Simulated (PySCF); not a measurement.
**Two-component Hartree-Fock for At (astatine, neutral)**

Start: [Xe] 4f14 5d10 6s2 6p5; 6p1/2 filled at m_j = +1/2; 6p3/2 filled at m_j = -3/2, -1/2, +1/2, +3/2. Calculated with PySCF 2.14 in x2c-TZVPall-2c with one added diffuse shell each of s, p, d, f type (12s12p10d4f, 126 functions): generalised Hartree-Fock with the X2C-1e Hamiltonian and a Gaussian nucleus; one run each with spin-orbit coupling (SO) screened by Boettger's factors, then bare. This is a chosen level, not necessarily the ground level.

```csv
spinor shell,electrons,"ε, screened SO (eV)","ε, bare SO (eV)",weight of nominal j (bare SO),"rms radius, bare SO (bohr)"
1s1/2,2,-96241.3,-96238.4,1.000,0.0172
2s1/2,2,-17607.1,-17606.1,1.000,0.0694
2p1/2,2,-16906.7,-16964.5,1.000,0.0584
2p3/2,4,-14302.6,-14286.1,1.000,0.0673
3s1/2,2,-4371.7,-4371.4,1.000,0.177
3p1/2,2,-4055.6,-4068.5,1.000,0.169
3p3/2,4,-3460.9,-3457.1,1.000,0.186
3d3/2,4,-2952.3,-2962.6,1.000,0.162
3d5/2,6,-2827.5,-2821.0,1.000,0.168
4s1/2,2,-1071.2,-1071.1,1.000,0.386
4p1/2,2,-931.40,-934.68,1.000,0.387
4p3/2,4,-780.88,-779.90,1.000,0.423
4d3/2,4,-554.17,-556.57,1.000,0.428
4d5/2,6,-525.33,-523.82,1.000,0.440
4f5/2,6,-227.22,-229.01,1.000,0.451
4f7/2,8,-220.72,-219.32,1.000,0.455
5s1/2,2,-213.07,-213.06,1.000,0.843
5p1/2,2,-160.62,-161.31,1.000,0.896
5p3/2,4,-130.23,-130.04,1.000,0.979
5d3/2,4,-52.696,-53.066,1.000,1.17
5d5/2,6,-48.471,-48.257,1.000,1.22
6s1/2,2,-25.824,-25.829,0.998,2.14
6p1/2,1,-13.951,-14.036,1.000,2.51
6p3/2,4,-9.459,-9.444,0.999,2.93
```

| quantity | screened SO | bare SO |
| --- | --- | --- |
| E (hartree) | -22897.78159 | -22900.59415 |
| M_J | 1/2 | 1/2 |
| ⟨J²⟩ | 0.766 | 0.766 |
| ⟨L²⟩ | 2.312 | 2.332 |
| ⟨S²⟩ | 1.037 | 1.057 |

Each row is a mean over spinors that exchange with the open shell spreads, by up to 1.032 eV (6s1/2).

Breit and QED terms are absent; they matter most for the inner s and p1/2 levels.

Densities and radii are taken from the X2C orbitals without a picture-change correction, which distorts them close to the nucleus.

Two timed runs behind this took 14 s of wall time each, on one thread of Arm Neoverse V1. The hosts were shared with other jobs. Work shared with other runs, such as the integrals, isn't counted.
